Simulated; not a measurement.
The numbers below are computed, except where a source is named.
Species: Cn I. Configuration: [Rn] 5f14 6d10 7s2 (a chosen configuration; the ground configuration is not known). Code: a radial shooting solver on a logarithmic mesh with Libxc functionals. Model: Dirac Kohn-Sham, BP86, spin-unpolarised, spherical densities, point nucleus.

Normalised radial functions P(r) = r R(r) (large component), r in bohr:

| r | 5f5/2 | 5f7/2 | 6p3/2 |
|---|---|---|---|
| 0.0007229 | 0.0000 | 0.0000 | 0.0017 |
| 0.001178 | 0.0000 | 0.0000 | 0.0042 |
| 0.001903 | 0.0000 | 0.0000 | 0.0096 |
| 0.003076 | 0.0000 | 0.0000 | 0.0214 |
| 0.004971 | 0.0001 | 0.0000 | 0.0460 |
| 0.008097 | 0.0004 | 0.0002 | 0.0927 |
| 0.01309 | 0.0018 | 0.0013 | 0.1625 |
| 0.02115 | 0.0087 | 0.0069 | 0.2245 |
| 0.03445 | 0.0391 | 0.0335 | 0.1725 |
| 0.05568 | 0.1456 | 0.1311 | -0.0931 |
| 0.08998 | 0.4113 | 0.3851 | -0.3053 |
| 0.1454 | 0.7377 | 0.7170 | 0.0999 |
| 0.2369 | 0.4905 | 0.5147 | 0.3658 |
| 0.3828 | -0.6571 | -0.5997 | -0.4748 |
| 0.6186 | -1.3334 | -1.3179 | -0.1054 |
| 1.008 | -0.7670 | -0.7942 | 1.0476 |
| 1.629 | -0.1745 | -0.1918 | 0.6968 |
| 2.632 | -0.0140 | -0.0169 | 0.1302 |
| 4.254 | -0.0003 | -0.0004 | 0.0060 |
| 6.929 | 0.0000 | 0.0000 | 0.0000 |
| 11.2 | 0.0000 | 0.0000 | 0.0000 |

5f5/2: eigenvalue -75.008 eV, 1 radial node at r = 0.299 bohr, <r> = 0.703 bohr, 90 % of the charge inside 1.06 bohr. 5f7/2: eigenvalue -68.701 eV, 1 radial node at r = 0.305 bohr, <r> = 0.720 bohr, 90 % of the charge inside 1.09 bohr. 6p3/2: eigenvalue -52.491 eV, 4 radial nodes at r = 0.0486, 0.135, 0.300, 0.642 bohr, <r> = 1.23 bohr, 90 % of the charge inside 1.76 bohr.

Cost: the calculation behind this took 0.29 s of wall time on one thread (processor not recorded).
